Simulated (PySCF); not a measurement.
**CHClOSi (charge 0, multiplicity 1)**

Calculation: PBE0-D3(BJ)/def2-TZVP (PySCF 2.14.0). In this run the bonds changed from the drawn structure O=C[Si]Cl.

The HOMO is -7.19 eV and the dipole moment is 2.53 D. The LUMO is -2.37 eV and the HOMO–LUMO gap is 4.81 eV. The total energy is -863.2773 Ha and the cost is around 23 core-seconds (rough).

Bonds (Å): O1–C2 1.235, O1–Si3 2.052, C2–Si3 1.886, C2–H5 1.100, Si3–Cl4 2.114. Bond angles (°): C2–O1–Si3 64.6, O1–C2–Si3 79.2, O1–C2–H5 120.6, Si3–C2–H5 160.1, O1–Si3–C2 36.3, O1–Si3–Cl4 98.1, C2–Si3–Cl4 94.8.
